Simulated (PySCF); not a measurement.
Polonium: a sound run and one with changed settings

Sound run: Po [Xe] 4f14 5d10 6s2 6p4, Po⁺ [Xe] 4f14 5d10 6s2 6p3. Calculation: PySCF 2.14, in def2-SVP with the def2 core potential (60 electrons); scalar relativity through the core potential. The sound run starts from symmetry-adapted Hartree-Fock orbitals and uses a fine grid where one is needed.

A second run was set up differently.

```csv
species,method,sound run (hartree),changed run (hartree),converged
Po,UHF,-236.71947,-236.71947,yes
Po,M06-2X,-237.67037,-237.66847,yes
Po,PBE0,-237.78920,-237.78910,yes
Po⁺,UHF,-236.45370,-236.45370,yes
Po⁺,M06-2X,-237.37493,-237.37493,yes
Po⁺,PBE0,-237.48630,-237.48630,yes
```

Ionisation energy of Po:

```
method  sound run (eV)  changed run (eV)
   UHF           7.232             7.232
M06-2X           8.039             7.988
  PBE0           8.242             8.239
```

Problem. What was changed?
A. angular grid far too coarse
B. level shift left on
C. minimal basis
D. basis contracted for another Hamiltonian

Solution. A. It used 14 angular points. A coarse angular grid integrates products of high-l functions wrongly, so density functionals can shift, and the SCF can exploit the error; Hartree-Fock and MP2 need no grid.

Run times: 16 of the runs behind this (PySCF) needed 0.01 to 1.2 s of wall time each (median 0.1 s), on one thread of Arm Neoverse N1. The hosts were shared with other jobs. Work shared with other runs, such as the integrals, isn't counted.
